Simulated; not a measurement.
The numbers below are computed, except where a source is named.
Species: neutral fermium. Configuration: [Rn] 5f12 7s2 (the NIST ground configuration). Level of theory: scalar-relativistic Kohn-Sham, TASK exchange with Perdew-Wang LDA correlation, spin-unpolarised, spherical densities, finite nucleus; meta-GGA in the generalised Kohn-Sham scheme; Fermi nuclear charge, rms radius 5.89 fm (estimated from 0.836 A^(1/3) + 0.57 fm) (a radial shooting solver on a logarithmic mesh with Libxc functionals). Some entries of the table are withheld. Estimate them.

orbital,occ.,eigenvalue (eV),<1/r> (bohr^-1)
1s,2,-142730.5,143.7
2s,2,(1),33.96
2p,6,-22210.55,26.91
3s,2,(2),12.41
3p,6,-5696.443,10.46
3d,10,-4570.759,9.589
4s,2,-1922.280,5.440
4p,6,-1439.131,4.671
4d,10,-1008.478,4.211
4f,14,-572.2947,3.869
5s,2,-444.1784,(3)
5p,6,-288.7454,(4)
5d,10,(5),1.791
6s,2,-63.5212,1.060
6p,6,-27.0888,0.8126
5f,12,-5.0523,1.220
7s,2,-4.2284,0.3133

Answer. 
(1) 2s eigenvalue (eV): -27629.64
(2) 3s eigenvalue (eV): -7175.537
(3) 5s <1/r> (bohr^-1): 2.514
(4) 5p <1/r> (bohr^-1): 2.133
(5) 5d eigenvalue (eV): -140.3042

Timing: the run behind this took 0.25 s of wall time on one thread of Arm Neoverse N1. The host was shared with other jobs, which can slow a run.
